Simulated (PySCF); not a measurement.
H₄BN, charge +1, doublet, geometry from GFN2-xTB (a state made from the parent by changing its charge; the spin is typed, not shown lowest).

PySCF was given this input:
```python
from pyscf import gto, scf, dft

mol = gto.Mole()
mol.atom = '''
    B    -0.73130621    0.03665242   -0.00704812
    N     0.60086384   -0.03011476    0.00579095
    H    -1.51017053   -0.84599977   -0.16863775
    H    -1.42098447    0.99290666    0.14038813
    H     1.23321839    0.75151551   -0.16929741
    H     1.14842081   -0.87088115    0.19225095
'''
mol.basis = '6-31g'
mol.charge = 1
mol.spin = 1
mol.verbose = 4
mol.build()

mf = dft.UKS(mol)
mf.xc = 'pw6b95'
mf.kernel()
```

**Question.** What does this run give for the Mulliken (on the basis functions themselves) charges in atom order, number of basis functions?

**Answer.** 
The Mulliken (on the basis functions themselves) charges in atom order is B1 0.34, N2 -0.60, H3 0.19, H4 0.19, H5 0.44, H6 0.44 and the number of basis functions is 26.

These values belong to the state on which the SCF converged, which isn't shown to be the lowest.
